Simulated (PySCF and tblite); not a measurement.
Values are calculated unless marked as measured or tabulated.
C₅H₅BrO₂Si, numbered as in [O:1]=[c:2]1[o:3][cH:4][c:5]([Br:6])[cH:7][c:8]1[SiH3:9].

First level. Conformers came from 45 starts (ETKDG and KDG, MMFF94s, GFN2-xTB); geometries are GFN2-xTB. Free energies are PBE0-D3(BJ)/pcSseg-1 single points with GFN2-xTB rigid-rotor and vibrational terms (modes under about 100 cm⁻¹ blended into free rotors). Symmetry numbers and mirror images are counted. Conformers within 2.5 kcal/mol (GFN2-xTB free energy) were kept, 2 at most. GIAO shieldings: PBE0/pcSseg-1. Shifts are against TMS (¹H), TMS (¹³C), TMS (²⁹Si) at the same level. Programs: PySCF with density fitting and tblite.

It gives, at 298.15 K, with 1 conformer (largest weight 100 %): ¹H: 7.82 (H4, 1H), 7.71 (H7, 1H), 4.33 (H9, 3H) ppm. ¹³C: 166.6 (C2), 161.4 (C4), 159.8 (C7), 131.1 (C8), 123.1 (C5) ppm. ²⁹Si: -72.6 (Si9) ppm.

Second level: GFN2-xTB geometries, energies M06-2X/def2-SVP (IEF-PCM, dimethylsulfoxide), shieldings KT2/pcSseg-1 (IEF-PCM, dimethylsulfoxide), on up to 2 of the same conformers.

Problem. How do the averaged shifts change?

Solution. 
```tsv
signal	first	second	change (ppm)
H4	7.82	8.00	0.18
H7	7.71	7.79	0.08
H9	4.33	4.30	-0.03
C2	166.6	158.5	-8.1
C4	161.4	154.1	-7.3
C5	123.1	118.7	-4.4
C7	159.8	151.8	-8.0
C8	131.1	121.0	-10.1
Si9	-72.6	-77.0	-4.4
```

Spin–orbit effects of the heavy atoms on shieldings are missing. At a carbon that bears Br the missing effect is some 10 ppm, beside I tens of ppm. Unscaled ²⁹Si shifts at such levels can be off by tens of ppm; differences between conformers or isomers are more reliable. Shifts are unscaled: against experiment ¹³C can be off by 15 ppm or more and ¹H by 0.8 ppm.

Of two timed runs behind this (inputs of 14 atoms), the shorter took 36 s of wall time and the longer 42 s, on one thread of AMD EPYC 7B13. The hosts were shared, so the times are rough.
